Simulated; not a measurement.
Species: the polonium ion Po48+. Configuration: [Kr] (the NIST ground configuration).

All-electron calculation, scalar-relativistic Kohn-Sham, LDA (Slater exchange, Perdew-Wang correlation), spin-polarised, spherical densities, finite nucleus; Fermi nuclear charge, rms radius 5.5628 fm. Program: a radial shooting solver on a logarithmic mesh with Libxc functionals.

Energy parts (eV):
| part | energy |
|---|---|
| total | -559044.45 |
| kinetic | 641688.77 |
| electron-nucleus | -1303082.59 |
| Hartree | 110286.19 |
| exchange-correlation | -7936.82 |

Orbitals (lengths in bohr, moments of r in powers of bohr; r(max) is where P^2 peaks):
\begin{tabular}{lrrrrrr}
orbital & occ. & eigenvalue (eV) & <r> & <r^2> & r(max) & <1/r> \\ \hline
1s & 2 & -95605.05 & 0.01555 & 0.0003361 & 0.009490 & 105.1 \\
2s & 2 & -19276.26 & 0.06537 & 0.005071 & 0.05528 & 24.73 \\
2p & 6 & -16819.38 & 0.05963 & 0.004350 & 0.04622 & 21.55 \\
3s & 2 & -6448.575 & 0.1667 & 0.03176 & 0.1550 & 9.292 \\
3p & 6 & -5744.553 & 0.1682 & 0.03277 & 0.1552 & 8.383 \\
3d & 10 & -5069.090 & 0.1518 & 0.02682 & 0.1259 & 7.852 \\
4s & 2 & -3026.093 & 0.3343 & 0.1257 & 0.3294 & 4.494 \\
4p & 6 & -2764.198 & 0.3461 & 0.1356 & 0.3416 & 4.138 \\
4d & 0 & -2497.053 & 0.3425 & 0.1341 & 0.3344 & 3.879 \\
5s & 0 & -1748.659 & 0.5669 & 0.3594 & 0.5855 & 2.624 \\
\end{tabular}

The highest occupied level is 4p at -2764.2 eV. The density falls to 0.001 e/bohr^3 at r = 0.89 bohr. Summed over all electrons, <r^2> = 1.630 bohr^2, which gives a Langevin (diamagnetic) susceptibility term of -1.29 x 10^-6 cm^3/mol. The electron density at the nucleus is 3.477e+06 e/bohr^3 (large components only). For comparison, the ionisation energy in NIST's Atomic Spectra Database is 2740 eV (theoretical). In exact Kohn-Sham theory the highest level is minus the ionisation energy; the functional's error, spin-orbit coupling or QED terms that a run lacks, the filling of open shells and the uncertainty of a tabulated value can all part the two.

Beside tabulated values, note that scalar-relativistic runs lack spin-orbit coupling.

Cost: the calculation behind this took 0.24 s of wall time on one thread (processor not recorded).
